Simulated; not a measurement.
Results of a calculation; reference values are marked as such.
Charge is removed step by step from the 6d down level of Ts, starting from [Rn] 5f14 6d(up 5, down 5) 7s2 7p5. Code: a radial shooting solver on a logarithmic mesh with Libxc functionals. Model: scalar-relativistic Kohn-Sham, SCAN, spin-polarised, spherical densities, finite nucleus; open shells are filled with parallel spins first (spin-orbit coupling, left out, can overturn this in heavy ions); meta-GGA in the generalised Kohn-Sham scheme; Fermi nuclear charge, rms radius 6.13 fm (estimated from 0.836 A^(1/3) + 0.57 fm).

removed (e)  E - E(0) (eV)  eigenvalue (eV)  E minus straight line (eV)
0                    0.000          -31.557                       0.000
0.1                  3.206          -32.602                      -0.502
0.2                  6.517          -33.670                      -0.900
0.3                  9.937          -34.762                      -1.189
0.4                 13.465          -35.878                      -1.369
0.5                 17.107          -37.018                      -1.436
0.6                 20.864          -38.182                      -1.387
0.7                 24.739          -39.366                      -1.221
0.8                 28.732          -40.571                      -0.936
0.9                 32.847          -41.793                      -0.529
1                   37.085          -43.032                       0.000

Removing the whole electron costs 37.085 eV by Delta-SCF, against 31.557 eV from minus the eigenvalue at the starting occupation. Slater's transition state (half an electron removed) gives 37.018 eV. Integrating minus the eigenvalue over the occupation (Janak's theorem) gives 37.112 eV. In this scalar-relativistic scheme the density is built from large components alone, so the theorem holds only approximately. The mean slope of the eigenvalue, de/dn, is 11.5 eV per electron.

Cost: 11 timed runs behind this needed 0.62 to 0.65 s of wall time each (median 0.65 s), on one thread (processor not recorded).
